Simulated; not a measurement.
Species: the gadolinium ion Gd5+. Configuration: [Xe] 4f(5/2: 4, 7/2: 0) 6p(1/2: 1, 3/2: 0) (not the ground configuration).

Calculated with a radial shooting solver on a logarithmic mesh with Libxc functionals: Dirac Kohn-Sham, PBE, spin-unpolarised, spherical densities, finite nucleus; Fermi nuclear charge, rms radius 5.1569 fm.

Energy parts (hartree):
total: -11272.2747
kinetic: 12292.4123
electron-nucleus: -27511.5213
Hartree: 4193.3257
exchange-correlation: -246.4913

Orbitals (lengths in bohr, moments of r in powers of bohr):
| orbital | occ. | eigenvalue (hartree) | <r^4> | <1/r> |
|---|---|---|---|---|
| 1s1/2 | 2 | -1842.091 | 1.141e-06 | 71.65 |
| 2s1/2 | 2 | -306.6727 | 0.0001810 | 17.09 |
| 2p1/2 | 2 | -291.3581 | 0.0001120 | 17.07 |
| 2p3/2 | 4 | -265.7959 | 0.0001471 | 15.08 |
| 3s1/2 | 2 | -70.57794 | 0.007030 | 6.229 |
| 3p1/2 | 2 | -63.94004 | 0.006394 | 6.144 |
| 3p3/2 | 4 | -58.69830 | 0.007836 | 5.642 |
| 3d3/2 | 4 | -47.22814 | 0.005678 | 5.518 |
| 3d5/2 | 6 | -46.08738 | 0.006047 | 5.393 |
| 4s1/2 | 2 | -16.72136 | 0.1674 | 2.625 |
| 4p1/2 | 2 | -14.12546 | 0.1885 | 2.522 |
| 4p3/2 | 4 | -12.93204 | 0.2288 | 2.354 |
| 4d3/2 | 4 | -8.64137 | 0.3101 | 2.150 |
| 4d5/2 | 6 | -8.42116 | 0.3293 | 2.109 |
| 5s1/2 | 2 | -4.30987 | 4.125 | 1.090 |
| 5p1/2 | 2 | -3.50194 | 5.760 | 0.9986 |
| 4f5/2 | 4 | -3.29599 | 0.8642 | 1.702 |
| 5p3/2 | 4 | -3.28425 | 6.927 | 0.9431 |
| 4f7/2 | 0 | -3.26123 | 0.8918 | 1.688 |
| 6p1/2 | 1 | -1.42553 | 109.9 | 0.4598 |
| 6p3/2 | 0 | -1.37233 | 126.1 | 0.4419 |

The highest occupied level is 6p1/2 at -38.791 eV. The configuration is held as typed, so some empty levels lie below it. The density falls to 0.001 e/bohr^3 at r = 3.91 bohr. Summed over all electrons, <r^2> = 36.36 bohr^2, which gives a Langevin (diamagnetic) susceptibility term of -28.8 x 10^-6 cm^3/mol.

Timing: the calculation behind this took 0.2 s of wall time on one thread (processor not recorded).
